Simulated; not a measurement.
Values are calculated unless marked as measured or tabulated.
Question: At14+, 71 electrons, occupied as [Xe] 4f14 5d3. Code: a radial shooting solver on a logarithmic mesh with Libxc functionals. Model: Dirac Kohn-Sham, LDA (Slater exchange, VWN5 correlation), spin-unpolarised, spherical densities, finite nucleus; open shells are shared between the two j in proportion to 2j + 1; Fermi nuclear charge, rms radius 5.5391 fm. Some entries of the table are withheld. Estimate them.

orbital,occ.,eigenvalue (eV),<1/r> (bohr^-1)
1s1/2,2,-95869.61,107.1
2s1/2,2,(1),26.65
2p1/2,2,-16939.67,26.63
2p3/2,4,-14342.46,20.80
3s1/2,2,-4491.340,9.761
3p1/2,2,-4194.509,9.680
3p3/2,4,-3608.738,8.148
3d3/2,4,-3120.398,8.053
3d5/2,6,-2997.021,7.721
4s1/2,2,-1256.894,4.170
4p1/2,2,-1126.146,4.064
4p3/2,4,-978.9996,3.533
4d3/2,4,-765.6222,3.347
4d5/2,6,-738.0624,3.231
4f5/2,6,-459.3170,2.931
4f7/2,8,-452.6795,2.888
5s1/2,2,-435.1840,(2)
5p1/2,2,-386.0834,1.746
5p3/2,4,-351.6355,1.569
5d3/2,1.2,-276.6714,1.393
5d5/2,1.8,-270.9992,1.359

Answer: 
(1) 2s1/2 eigenvalue (eV): -17588.81
(2) 5s1/2 <1/r> (bohr^-1): 1.844

Run time: the calculation behind this took 0.2 s of wall time on one thread (processor not recorded).
